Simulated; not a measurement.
Values are calculated unless marked as measured or tabulated.
Ra II, configuration [Rn] 7s1. Code: a radial shooting solver on a logarithmic mesh with Libxc functionals. Model: Dirac Kohn-Sham, PBEsol, spin-unpolarised, spherical densities, finite nucleus; Fermi nuclear charge, rms radius 5.7211 fm.

Normalised radial functions P(r) = r R(r) (large component), r in bohr:

r	7s1/2
0.000919	0.0184
0.001078	0.0204
0.001266	0.0227
0.001485	0.0250
0.001743	0.0275
0.002045	0.0300
0.0024	0.0326
0.002816	0.0351
0.003305	0.0374
0.003879	0.0394
0.004552	0.0409
0.005341	0.0417
0.006268	0.0415
0.007356	0.0399
0.008632	0.0366
0.01013	0.0314
0.01189	0.0238
0.01395	0.0138
0.01637	0.0015
0.01921	-0.0128
0.02254	-0.0282
0.02646	-0.0431
0.03105	-0.0554
0.03643	-0.0625
0.04275	-0.0616
0.05017	-0.0504
0.05888	-0.0280
0.0691	0.0038
0.08108	0.0400
0.09515	0.0718
0.1117	0.0886
0.131	0.0808
0.1538	0.0446
0.1805	-0.0137
0.2118	-0.0765
0.2485	-0.1188
0.2916	-0.1179
0.3422	-0.0652
0.4016	0.0256
0.4713	0.1206
0.5531	0.1776
0.649	0.1648
0.7616	0.0770
0.8938	-0.0596
1.049	-0.1956
1.231	-0.2788
1.444	-0.2739
1.695	-0.1737
1.989	0.0001
2.334	0.2048
2.739	0.3914
3.215	0.5194
3.772	0.5679
4.427	0.5367
5.195	0.4423
6.097	0.3165
7.154	0.1958
8.396	0.1032
9.853	0.0451
11.56	0.0159
13.57	0.0044

7s1/2: eigenvalue -7.700 eV, 6 radial nodes at r = 0.0167, 0.0679, 0.174, 0.385, 0.837, 1.99 bohr, <r> = 4.29 bohr, 90 % of the charge inside 6.15 bohr.

The calculation behind this took 0.15 s of wall time on one thread (processor not recorded).
